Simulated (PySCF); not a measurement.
# From orbital energies to the Hartree-Fock energy

System: H2Be, singlet, at a GFN2-xTB geometry (such geometries of metal compounds can be far from the true shape). Level: HF/6-31G* (PySCF). Sums are taken with unrounded values, so a last digit can differ.

Occupied orbital energies (Eh, each doubly occupied): -4.65797, -0.49214, -0.45191. One-electron energy -27.35494 Eh, nuclear repulsion 3.51574 Eh.

### Question
Work out the total energy, and say why twice the sum of orbital energies isn't the electronic energy.

### Answer
Twice the sum of the occupied levels is -11.20404 Eh. It holds the one-electron energy once and the electron-electron energy twice, since each pair is counted from both sides: 2Σε = E1 + 2 E2. So E2 = (-11.20404 - (-27.35494))/2 = 8.07545 Eh, and E = E1 + E2 + E_nuc = -15.76375 Eh. PySCF's converged energy is -15.76375 Eh.
